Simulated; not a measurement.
Results of a calculation; reference values are marked as such.
Ionisation ladder of radium, from Ra XLV to Ra LXVI. Each ion is in the ground configuration listed by NIST, and IE = E(next ion) - E(this ion). Level of theory: non-relativistic Kohn-Sham, LDA (Slater exchange, Perdew-Wang correlation), spin-unpolarised, spherical densities, point nucleus; relativity is left out, which matters for an element this heavy (a radial shooting solver on a logarithmic mesh with Libxc functionals).

species        configuration  E (hartree)  IE, Delta-SCF (eV)  -e(HOMO) (eV)  HOMO  <r> HOMO (bohr)  IE, NIST (eV)       kind  error (eV)
Ra XLV              [Kr] 4d8  -21840.9145              2353.9         2320.3    4d            0.339           2338     theory       +15.9
Ra XLVI             [Kr] 4d7  -21754.4115              2421.5         2387.6    4d            0.337           2409     theory       +12.5
Ra XLVII            [Kr] 4d6  -21665.4241              2489.6         2455.5    4d            0.335           2477     theory       +12.6
Ra XLVIII           [Kr] 4d5  -21573.9317              2558.3         2523.9    4d            0.333           2544     theory       +14.3
Ra XLIX             [Kr] 4d4  -21479.9142              2627.6         2592.9    4d            0.332           2662     theory       -34.4
Ra L                [Kr] 4d3  -21383.3517              2697.4         2662.4    4d            0.330           2731     theory       -33.6
Ra LI               [Kr] 4d2  -21284.2246              2767.7         2732.5    4d            0.328           2806     theory       -38.3
Ra LII              [Kr] 4d1  -21182.5137              2838.5         2803.0    4d            0.326           2876     theory       -37.5
Ra LIII                 [Kr]  -21078.2006              3103.8         3069.7    4p            0.338           3155     theory       -51.2
Ra LIV     [Ar] 3d10 4s2 4p5  -20964.1368              3172.4         3138.1    4p            0.337           3224     theory       -51.6
Ra LV      [Ar] 3d10 4s2 4p4  -20847.5547              3241.1         3206.7    4p            0.335           3298     theory       -56.9
Ra LVI     [Ar] 3d10 4s2 4p3  -20728.4453              3310.1         3275.6    4p            0.334           3368     theory       -57.9
Ra LVII    [Ar] 3d10 4s2 4p2  -20606.8022              3379.1         3344.6    4p            0.333           3682     theory      -302.9
Ra LVIII   [Ar] 3d10 4s2 4p1  -20482.6219              3448.1         3413.6    4p            0.331           3762     theory      -313.9
Ra LIX         [Ar] 3d10 4s2  -20355.9071              3623.2         3589.8    4s            0.335           3959     theory      -335.8
Ra LX          [Ar] 3d10 4s1  -20222.7580              3688.4         3656.4    4s            0.334           4040  semi-emp.      -351.6
Ra LXI             [Ar] 3d10  -20087.2100              6591.0         6511.2    3d            0.144           6565     theory       +26.0
Ra LXII             [Ar] 3d9  -19844.9968              6751.5         6671.0    3d            0.143           6718     theory       +33.5
Ra LXIII            [Ar] 3d8  -19596.8835              6913.4         6832.2    3d            0.142           6881     theory       +32.4
Ra LXIV             [Ar] 3d7  -19342.8193              7076.7         6994.9    3d            0.141           7056     theory       +20.7
Ra LXV              [Ar] 3d6  -19082.7536              7241.4         7158.8    3d            0.140           7222     theory       +19.4
Ra LXVI             [Ar] 3d5  -18816.6372              7407.4         7324.2    3d            0.140           7380     theory       +27.4

Reference values: NIST Atomic Spectra Database (exp. = measured, semi-emp. = semi-empirical, theory = theoretical value adopted there). The ionisation energy per charge of the ion left behind rises most, in proportion, at Ra LXI ([Ar] 3d10), from 61.474 to 108.05 eV. Relativity is left out here, which matters for elements this heavy. Spin polarisation and multiplet splitting are left out, so open shells lie too high by an amount that depends on their filling.

Beside tabulated values, note that spin-unpolarised runs miss the spin-polarisation part of the exchange energy of open shells.

Run times: 23 timed runs behind this took 0.05 to 0.08 s of wall time each (median 0.06 s), on one thread (processor not recorded).
